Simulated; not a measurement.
C$_{3}$H$_{7}$O$_{3}$ (SMILES COC(=[OH+])OC), charge +1, singlet, geometry from GFN2-xTB; the program with BLYP/3-21G.

This input is right and runs as meant.

Here is a job for the program.
Input:
```yaml
crystal:
  periodic: [false, false, false]
  atoms:
    - {symbol: C, position_ang: [2.36032587, 0.21027198, 0.09300496]}
    - {symbol: O, position_ang: [1.14551794, -0.55820417, 0.15594659]}
    - {symbol: C, position_ang: [-0.00951576, -0.02715137, 0.00403954]}
    - {symbol: O, position_ang: [-0.22212090, 1.23115050, -0.21869515]}
    - {symbol: O, position_ang: [-0.99568903, -0.82311189, 0.08402118]}
    - {symbol: C, position_ang: [-2.34622995, -0.34687137, -0.06931354]}
    - {symbol: H, position_ang: [2.39393837, 0.96155530, 0.88501374]}
    - {symbol: H, position_ang: [3.15559100, -0.51563358, 0.25805874]}
    - {symbol: H, position_ang: [2.49053887, 0.66328619, -0.89221433]}
    - {symbol: H, position_ang: [0.55192752, 1.82013155, -0.27546974]}
    - {symbol: H, position_ang: [-2.58196553, 0.38903115, 0.69983258]}
    - {symbol: H, position_ang: [-2.48650404, 0.09427892, -1.05644025]}
    - {symbol: H, position_ang: [-2.97267123, -1.22882050, 0.04465250]}
basis:
  gaussian:
    orbitals: 3-21G.json
hamiltonian:
  xc: blyp
total_charge: 1
```
The basis file holds 3-21G in the JSON format of the Basis Set Exchange.

It converges to -341.92503 Eh.

Edit:
```diff
-    - {symbol: H, position_ang: [2.39393837, 0.96155530, 0.88501374]}
+    - {symbol: H, position_ang: [2.37040962, 0.43565698, 0.33060759]}
```

Problem. Predict the outcome of the edited job.

Solution. Two atoms were placed far too close. The run ends without an error, but with the wrong result: -339.00637 Eh against -341.92503 Eh for the correct input (2.92 Eh).

Edit:
```diff
 total_charge: 1
+accuracy: tight
```

Problem. Predict the outcome of the edited job.

Solution. accuracy has a value that isn't offered. The program stops before any SCF cycle: `Error: YAML parse error: error: line 23 column 1: unknown variant 'tight', expected one of low, medium, high`.

Edit:
```diff
 total_charge: 1
+magnetization: {spin_polarized: true, initial_magnetization: 1}
```

Problem. Predict the outcome of the edited job.

Solution. initial_magnetization was given the multiplicity, not the unpaired electrons. The program stops before any SCF cycle: `Error: a molecule whose nuclei and cores have a total charge of 49 cannot have a net charge of 1 together with 1 unpaired electrons`.

Edit:
```diff
 total_charge: 1
+magnetization: {spin_polarized: true, initial_magnetization: 2}
```

Problem. What happens when this is run?

Solution. 2 unpaired electrons were typed, another state of the same parity. The run ends without an error, but with the wrong result: -341.69792 Eh against -341.92503 Eh for the correct input (142.5 kcal/mol). Signs: <S^2> 2.00 in place of 0.00.
